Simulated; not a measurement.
Species: Bk VI. Configuration: [Rn] 5f6 (the NIST ground configuration). All-electron calculation, Dirac Kohn-Sham, PBE, spin-unpolarised, spherical densities, finite nucleus; open shells are shared between the two j in proportion to 2j + 1; Fermi nuclear charge, rms radius 5.82 fm (estimated from 0.836 A^(1/3) + 0.57 fm). Program: a radial shooting solver on a logarithmic mesh with Libxc functionals.

Normalised radial functions P(r) = r R(r) (large component), r in bohr:

r           5d3/2    6p1/2    5f5/2
0.002556   0.0008   0.0376   0.0000
0.003969   0.0021   0.0576   0.0000
0.006162   0.0059   0.0884   0.0000
0.009492   0.0161   0.1309   0.0002
0.01474    0.0437   0.1793   0.0009
0.0227     0.1098   0.2012   0.0039
0.03525    0.2481   0.1317   0.0158
0.05473    0.4492  -0.0775   0.0571
0.0843     0.5322  -0.2724   0.1677
0.1309     0.1387  -0.0850   0.3794
0.2016    -0.6088   0.3544   0.5520
0.3131    -0.5386   0.0807   0.3252
0.4861     0.7451  -0.5588  -0.4160
0.7488     1.3254   0.0713  -1.0120
1.163      0.6417   0.9881  -0.9062
1.805      0.1039   0.7004  -0.4278
2.781      0.0045   0.1531  -0.1002
4.317      0.0000   0.0073  -0.0075

5d3/2: eigenvalue -192.41 eV, 2 radial nodes at r = 0.142, 0.385 bohr, <r> = 0.768 bohr, 90 % of the charge inside 1.11 bohr. 6p1/2: eigenvalue -90.278 eV, 4 radial nodes at r = 0.0477, 0.142, 0.328, 0.729 bohr, <r> = 1.39 bohr, 90 % of the charge inside 1.98 bohr. 5f5/2: eigenvalue -65.216 eV, 1 radial node at r = 0.389 bohr, <r> = 1.06 bohr, 90 % of the charge inside 1.64 bohr.

The calculation behind this needed 0.27 s of wall time on one thread (processor not recorded).
